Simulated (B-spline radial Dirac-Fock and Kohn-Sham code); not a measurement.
**How the binding energies of Po³⁸⁺ add up**

System: the Po³⁸⁺ ion, [Kr] 4d10; nuclear rms radius 5.5628 fm (A = 209).

The run's input, task.json:

```json
{"items": [{
  "Z": 84,
  "q": 38,
  "cfg": [[1, 0, 2], [2, 0, 2], [2, 1, 6], [3, 0, 2], [3, 1, 6], [3, 2, 10], [4, 0, 2], [4, 1, 6], [4, 2, 10]],
  "A": 209,
  "rrms": 5.5628,
  "do": ["binding"]
}]}
```

Launch: `python xray_run.py task.json out`

Model: Dirac-Fock energy differences between relaxed states, corrected for Breit and QED terms. Program: a radial B-spline solver. Correlation energy is missing from these numbers. Energies are counted from the vacuum level.

All terms are in eV, carry their sign (relaxation lowers the binding energy) and add up to the binding energy; ⟨r⟩ is the mean radius of the orbital in the initial state.

```csv
subshell,−ε (Koopmans),relaxation,Breit,QED,binding energy,⟨r⟩ (bohr)
1s,95310.9,-70.67,-351.62,-185.85,?,0.016
2s,18653.5,-32.00,-42.44,-29.03,18550.0,0.065
2p1/2,17959.7,-37.16,-69.68,-1.14,17851.8,0.053
2p3/2,15501.7,-32.66,-40.12,-3.39,15425.6,0.062
3s,5786.6,-10.11,-8.59,-6.90,5761.0,0.167
3p1/2,5476.8,-11.16,-14.17,-0.46,5451.0,0.158
3p3/2,4910.0,-9.57,-7.79,-0.90,4891.8,0.174
3d3/2,4413.6,-11.97,-6.33,0.51,4395.8,0.151
3d5/2,4295.3,-11.36,-4.26,0.20,4279.9,0.155
4s,2433.9,-1.80,-2.48,-2.05,2427.6,0.348
4p1/2,2295.2,-1.91,-4.01,-0.13,2289.1,0.345
4p3/2,2126.6,-1.60,-2.13,-0.27,2122.6,0.371
4d3/2,1901.4,-1.78,-1.62,0.14,1898.1,0.362
4d5/2,1867.3,-1.64,-1.02,0.05,1864.7,0.369
```

Task: Which binding energy belongs in the row of 1s?

Result: 94702.8 eV, the sum of the terms in that row (to rounding).

For the deepest level, K (1s), the Breit terms make up -0.371 % of the binding energy, QED -0.196 % and orbital relaxation -0.075 %.

Spin-orbit splittings: 2p 2426.2 eV, 3p 559.3 eV, 3d 116.0 eV, 4p 166.5 eV, 4d 33.48 eV.

Going to the tabulated ground configuration of the next ion removes an electron from N5 (4d5/2), computed at 1864.7 eV. NIST lists 1865 ± 4 eV as the ionisation energy of this species (theoretical), +0.34 eV from the computed value, within the stated uncertainty.
